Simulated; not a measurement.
Reactions of `Cl[SiH2][CH2][GeH3]`.

Program: an electronic-structure code. Geometries: PBE0-D4/def2-TZVP. ΔE: electronic, gas phase. CCSD(T)/CBS is the MP2 limit (def2-TZVPP, def2-QZVPP) plus CCSD(T) − MP2 in def2-TZVPP, frozen cores. This one scheme is used for every species. DFT in def2-TZVPP. B3LYP here is the variant with VWN-RPA as its local correlation; programs differ in this. For Ge outer-core shells are correlated without core-valence functions, which leaves a few kJ/mol of doubt a bond. Scalar relativity is left out up to krypton. Each species was taken in one conformer, which may not be the lowest.

```csv
reaction,CCSD(T)/CBS(def2) (kJ/mol)
`Cl[SiH2][CH2][GeH3]` + `N=C=O` → `O=C=N[SiH2]Cl` + `[CH3][GeH3]`,?
`Cl[SiH2][CH2][GeH3]` → `Cl[CH2][GeH3]` + `[SiH2]`,417
`Cl[SiH2][CH2][GeH3]` + CH₄ → `C[SiH2][CH2][GeH3]` + HCl,108
`Cl[SiH2][CH2][GeH3]` + `C=C(C)S[SiH3]` → `C=[C](C)[GeH3]` + `[SiH3]SC[SiH2]Cl`,33
`Cl[SiH2][CH2][GeH3]` → `[CH3][GeH]([SiH3])[Cl]`,9
`Cl[SiH2][CH2][GeH3]` + `B[SiH2][SiH3]` → `B[SiH2][GeH3]` + `[SiH3]C[SiH2]Cl`,-26
`Cl[SiH2][CH2][GeH3]` + `N[SiH](F)F` → `F[SiH](F)N[SiH2]Cl` + `[CH3][GeH3]`,?
`Cl[SiH2][CH2][GeH3]` + H₂S → `S[CH2][GeH3]` + `[SiH3]Cl`,72
`Cl[SiH2][CH2][GeH3]` + `CC#CO` → `CC#C[O][GeH3]` + `C[SiH2]Cl`,?
`Cl[SiH2][CH2][GeH3]` + `NBO` → `NBO[SiH2]Cl` + `[CH3][GeH3]`,-93
```

(1) Fill in the missing values. (Best estimate.)

Largest T1 diagnostic: 0.018, for `N=C=O`.

## Answers

(1) Computed: `Cl[SiH2][CH2][GeH3]` + `N=C=O` → `O=C=N[SiH2]Cl` + `[CH3][GeH3]`: -82.2 kJ/mol; `Cl[SiH2][CH2][GeH3]` + `N[SiH](F)F` → `F[SiH](F)N[SiH2]Cl` + `[CH3][GeH3]`: -53.9 kJ/mol; `Cl[SiH2][CH2][GeH3]` + `CC#CO` → `CC#C[O][GeH3]` + `C[SiH2]Cl`: -42.6 kJ/mol.

Wall-clock times of runs on species here (2 to 14 atoms): PBE0-D4/def2-TZVPP single point (26 runs), 0.2 to 6 s each on 2 to 4 threads, plus one NVIDIA H100 GPU for one of the runs; PBE0-D4/def2-TZVP vibrational analysis (21 runs), 0.9 s to 3.5 min each on 2 to 4 threads. They ran on various AMD EPYC, Arm Neoverse and Intel Xeon processors (where recorded). Some hosts and some GPUs were shared, and the program was a development build.
